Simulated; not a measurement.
cis-MnBr2(acac)2 (C₁₀H₁₄Br₂MnO₄), relaxed as a quartet with UKS PBE-D4/def2-SVP, starting from the GFN2-xTB geometry. Force threshold 0.03 eV/Å.

Start:

```xyz
31

Mn   -1.2082    0.6086    0.0330
Br   -2.3211    1.8734    1.6581
Br   -2.9402    0.7690   -1.5343
O     0.3100    0.4191    1.2128
C     0.5277   -0.4079    2.1383
C     1.7758   -0.2122    2.9593
C    -0.3182   -1.4811    2.4475
C    -1.4916   -1.7428    1.7323
C    -2.3387   -2.9261    2.1144
O    -1.9073   -1.0282    0.7755
H     2.2951   -1.1572    3.0988
H     2.4313    0.5078    2.4749
H     1.4923    0.1746    3.9376
H    -0.0465   -2.1361    3.2582
H    -1.7190   -3.7848    2.3578
H    -3.0198   -3.1677    1.3018
H    -2.9278   -2.6621    2.9923
O    -0.3408    2.1608   -0.7128
C     0.4377    2.2733   -1.7030
C     0.8688    3.6664   -2.0732
C     0.8916    1.1909   -2.4640
C     0.5527   -0.1350   -2.1637
C     1.0996   -1.2348   -3.0363
O    -0.1909   -0.4744   -1.2046
H     1.9145    3.6842   -2.3679
H     0.2644    4.0043   -2.9147
H     0.6993    4.3382   -1.2352
H     1.5387    1.3808   -3.3038
H     2.1625   -1.0909   -3.2135
H     0.5828   -1.2083   -3.9948
H     0.9251   -2.2017   -2.5706
```

```csv
step,energy (eV),largest force component (eV/Å),SCF passes
1,-190121.8181,1.235,55
2,-190122.0043,0.482,31
3,-190122.0359,0.116,30
4,-190122.0420,0.060,27
5,-190122.0589,0.192,28
6,-190122.0747,0.088,27
7 (rejected),-190122.0151,0.643,28
8,-190122.0832,0.056,26
9,-190122.0839,0.185,25
10,-190122.0874,0.212,27
11,-190122.0915,0.037,27
12,-190122.0945,0.027,26
13 (rejected),-190122.0905,0.242,28
14,-190122.0971,0.034,26
15 (rejected),-190122.0967,0.144,27
16,-190122.0986,0.028,26
17 (rejected),-190122.0984,0.173,26
18,-190122.0993,0.025,27
19,-190122.0998,0.036,27
20,-190122.1003,0.065,27
21,-190122.1004,0.061,26
22,-190122.1009,0.014,18
```

Force components are those of the run's own axes.

End:

```xyz
31

Mn   -1.112    0.560    0.030
Br   -2.232    1.778    1.725
Br   -2.829    0.770   -1.590
O     0.440    0.371    1.216
C     0.560   -0.443    2.198
C     1.784   -0.228    3.052
C    -0.356   -1.471    2.505
C    -1.491   -1.750    1.721
C    -2.396   -2.907    2.056
O    -1.856   -1.078    0.689
H     1.950   -1.052    3.770
H     2.674   -0.104    2.404
H     1.658    0.722    3.613
H    -0.148   -2.115    3.369
H    -1.991   -3.541    2.865
H    -2.569   -3.516    1.146
H    -3.385   -2.506    2.364
O    -0.269    2.147   -0.633
C     0.444    2.277   -1.693
C     0.820    3.700   -2.014
C     0.863    1.216   -2.519
C     0.596   -0.139   -2.228
C     1.115   -1.231   -3.129
O    -0.088   -0.548   -1.226
H     1.536    3.770   -2.853
H    -0.103    4.261   -2.271
H     1.245    4.182   -1.111
H     1.468    1.452   -3.404
H     1.846   -0.857   -3.870
H     0.254   -1.683   -3.665
H     1.571   -2.034   -2.517
```

By distances, no bond broke or formed. The bond that changes most is Mn1–O4, from 1.93 to 1.96 Å (atoms count from 1).

The force fell under the threshold at step 12, but the optimiser went on and released 0.006 eV more. No frequencies were taken in this run, so the end may be a saddle point.

Run time 78 s (2 threads of AMD EPYC 7R13 on a shared host and a share (18 GiB) of an NVIDIA H100 80GB HBM3).
